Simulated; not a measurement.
`C=C=C(F)N[SiH3]` + `N[SiH](N)N` → `N[SiH](N)N[SiH3]` + `C=C=C(N)F`  (ligand exchange at the Si–N bond)

Program: an electronic-structure code. Geometries: PBE0-D4/def2-TZVP. ΔE: electronic, gas phase. CCSD(T)/CBS adds triple-zeta CCSD(T) − MP2 to the extrapolated MP2 energy (def2 sets, frozen cores). Functionals use def2-TZVPP. B3LYP here is the variant with VWN-RPA as its local correlation; programs differ in this. One conformer a species, not always the lowest.

`C=C=C(F)N[SiH3]`:

Cartesian coordinates in Å:
```
C -0.998 -2.059 0.475
C -0.117 -1.138 0.732
C 0.725 -0.168 0.974
F 1.407 -0.130 2.135
N 0.993 0.914 0.169
Si -0.082 1.449 -1.085
H -0.713 -3.022 0.056
H -2.058 -1.910 0.672
H 1.962 1.199 0.170
H -0.210 0.481 -2.207
H -1.422 1.676 -0.493
H 0.512 2.709 -1.597
```

`N[SiH](N)N`:

```xyz
11

N     0.450   -1.259   -0.848
Si    0.059   -0.122    0.369
N     1.181    1.152    0.122
N    -1.638    0.081    0.215
H    -0.146   -2.054   -1.005
H     1.414   -1.461   -1.057
H     0.240   -0.475    1.806
H     1.386    1.797    0.867
H     1.289    1.585   -0.782
H    -2.176    0.443    0.985
H    -2.058    0.313   -0.671
```

`N[SiH](N)N[SiH3]`:

Z-matrix (Å, degrees):
```
Si
N 1 1.716
N 1 1.718 2 103.2
N 1 1.714 2 122.9 3 -118.9
H 1 1.487 2 103.9 3 123.3
H 2 1.006 1 120.5 3 -149.8
H 2 1.007 1 122.4 3 58.5
Si 3 1.727 1 125.7 2 25.7
H 3 1.008 1 117.0 2 -163.8
H 4 1.007 1 120.1 2 -82.5
H 4 1.007 1 121.3 2 65.3
H 8 1.489 3 112.4 1 -70.1
H 8 1.489 3 107.1 1 171.5
H 8 1.487 3 112.9 1 51.9
```

`C=C=C(N)F`:

Cartesian coordinates in Å:
```
C 0.813 -1.002 -1.367
C 0.133 -0.518 -0.370
C -0.591 0.017 0.576
N -0.613 1.331 1.005
F -1.499 -0.719 1.239
H 1.746 -1.542 -1.218
H 0.476 -0.896 -2.397
H -0.526 1.421 2.009
H 0.060 1.908 0.523
```

```csv
level,ΔE (kcal/mol),difference from CCSD(T)/CBS
PBE-D4,-1.6,-0.5
r2SCAN-D4,-1.7,-0.6
PBE0-D4,-1.8,-0.7
B3LYP-D4,-1.5,-0.4
ωB97X-V,-1.5,-0.4
ωB97M-V,-1.6,-0.5
B2PLYP,-1.2,-0.1
PBE,-1.4,-0.3
r2SCAN,-1.6,-0.5
PBE0,-1.6,-0.5
B3LYP,-1.1,0.0
HF/def2-TZVPP,-1.9,-0.8
MP2/def2-TZVPP,-1.1,0.0
SCS-MP2/def2-TZVPP,-1.2,-0.1
CCSD/def2-TZVPP,-1.5,-0.4
CCSD(T)/def2-TZVPP,-1.5,-0.4
HF/def2-QZVPP,-1.8,-0.7
MP2/def2-QZVPP,-0.8,0.3
SCS-MP2/def2-QZVPP,-1.0,0.1
HF/CBS(def2),-1.8,-0.7
MP2/CBS(def2),-0.7,0.4
CCSD/CBS(def2),-1.2,-0.1
CCSD(T)/CBS,-1.1,0
```

Largest T1 diagnostic among the species: 0.013.

CCSD(T)/CBS has its own doubt, a few kJ/mol and more with outer-core shells, so smaller differences from it don't rank the levels.

Wall times of runs on species here (9 to 14 atoms): PBE-D4/def2-TZVPP single point (4 runs), 2 to 3.9 s each; B3LYP-D4/def2-TZVPP single point (4 runs), 3.2 to 7.5 s each; B97M-V/def2-TZVPP single point (2 runs), 6 to 11 s each; wB97M-V/def2-TZVPP single point (4 runs), 8 to 16 s each; PBE0-D4/def2-TZVP relaxation (4 runs), 18 to 66 s each; CCSD(T)/def2-TZVPP single point (4 runs), 83 s to 17 min each. They ran on 2 to 4 threads of Arm Neoverse V1. The hosts were shared with other jobs. The program was a development build.
